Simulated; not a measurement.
Input:

Input:
```yaml
crystal:
  periodic: [false, false, false]
  atoms:
    - {symbol: C, position_ang: [1.44426070, -0.53658161, -0.27402555]}
    - {symbol: C, position_ang: [1.36902390, 0.90871354, 0.23061831]}
    - {symbol: C, position_ang: [-0.09966705, 0.54899598, 0.74559223]}
    - {symbol: C, position_ang: [0.14065038, -0.72927474, 0.15909879]}
    - {symbol: C, position_ang: [-1.28634728, -0.95967727, -0.32215211]}
    - {symbol: C, position_ang: [-1.37294596, 0.60773327, -0.18472220]}
    - {symbol: H, position_ang: [2.26019345, -1.18278387, -0.58882787]}
    - {symbol: H, position_ang: [1.29799486, 1.63376910, -0.58908418]}
    - {symbol: H, position_ang: [2.10293262, 1.28829290, 0.96136211]}
    - {symbol: H, position_ang: [-1.43086623, -1.37938019, -1.32226701]}
    - {symbol: H, position_ang: [-1.92490781, -1.48935370, 0.39132526]}
    - {symbol: H, position_ang: [-1.16856776, 1.04398640, -1.17825130]}
    - {symbol: H, position_ang: [-2.30662743, 1.04601428, 0.19928636]}
basis:
  gaussian:
    orbitals: def2-TZVPD
hamiltonian:
  xc: {name: revPBE}
total_charge: -1
output: {forces: true}
```

**Question.** Predict the final energy.

**Answer.** -232.70229 Eh (revPBE/def2-TZVPD). The basis has 285 functions.
